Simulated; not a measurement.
Reactions of AlFH4OSSi, SMILES `[F][Al]([SH])[O][SiH3]`.

Program: an electronic-structure code. Geometries: PBE0-D4/def2-TZVP. ΔE: electronic, gas phase. CCSD(T)/CBS adds triple-zeta CCSD(T) − MP2 to the extrapolated MP2 energy (def2 sets, frozen cores). This one scheme is used for every species. Functionals use def2-TZVPP. def2 core potentials past Kr. For Ge, Te outer-core shells are correlated without core-valence functions, which leaves a few kJ/mol of doubt a bond. Scalar relativity is left out up to krypton. One conformer a species, not always the lowest. Close contacts that the SMILES don't draw, and that count in the energies: H···Al 2.02 Å in `B[NH][Al]([F])[SH]`.

```tsv
reaction	MP2/CBS(def2) (eV)	r2SCAN-D4 (eV)	HF/CBS(def2) (eV)	CCSD(T)/CBS(def2) (eV)
`[F][Al]([SH])[O][SiH3]` + `C[O][GeH]([OH])[Cl]` → `C[O][GeH]([Cl])[O][SiH3]` + `[OH][Al]([F])[SH]`	0.07	0.10	0.17	0.08
`[F][Al]([SH])[O][SiH3]` + `NC1=C[SiH2]O1` → `[NH2][Al]([SH])[O][SiH3]` + `FC1=C[SiH2]O1`	1.48	1.35	1.45	1.40
`[F][Al]([SH])[O][SiH3]` + `O[SiH2][SiH3]` → `[SiH3]O[SiH2][SiH3]` + `[OH][Al]([F])[SH]`	0.04	0.05	0.10	0.04
`[F][Al]([SH])[O][SiH3]` + `SC[TeH]` → `[SiH3][O][Al]([SH])[SH]` + `FC[TeH]`	1.32	1.05	1.13	1.20
`[F][Al]([SH])[O][SiH3]` + `C[Si]1(F)CS1` → `F[Si]1([SiH3])CS1` + `C[O][Al]([F])[SH]`	2.39	2.17	2.42	2.26
`[F][Al]([SH])[O][SiH3]` + `[SH][AlH][SH]` → `[SiH3][S][AlH][SH]` + `[OH][Al]([F])[SH]`	0.45	0.46	0.82	0.49
`[F][Al]([SH])[O][SiH3]` + H₂ → SiH₄ + `[OH][Al]([F])[SH]`	1.00	0.91	0.95	0.93
`[F][Al]([SH])[O][SiH3]` + `[NH2][Al]([SH])[SH]` → `[F][Al]([SH])[SH]` + `[NH2][Al]([SH])[O][SiH3]`	-0.01	-0.03	0.01	-0.01
`[F][Al]([SH])[O][SiH3]` + `BNC(=N)F` → `B[NH][Al]([F])[SH]` + `N=C(F)O[SiH3]`	1.09	0.98	1.33	1.06
`[F][Al]([SH])[O][SiH3]` + `BCOC#N` → `BC[O][Al]([F])[SH]` + `N#CO[SiH3]`	0.43	0.41	0.53	0.43
```

Largest T1 diagnostic: 0.014, for `BNC(=N)F`.

Wall-clock times of runs on species here (2 to 13 atoms): PBE0-D4/def2-TZVPP single point (27 runs), 0.05 to 7.5 s each on 2 to 4 threads, plus one NVIDIA H100 GPU for one of the runs; PBE0-D4/def2-TZVP vibrational analysis (23 runs), 0.15 s to 4.1 min each on 2 to 4 threads. They ran on various AMD EPYC, Arm Neoverse and Intel Xeon processors (where recorded). Some hosts and some GPUs were shared, and the program was a development build.
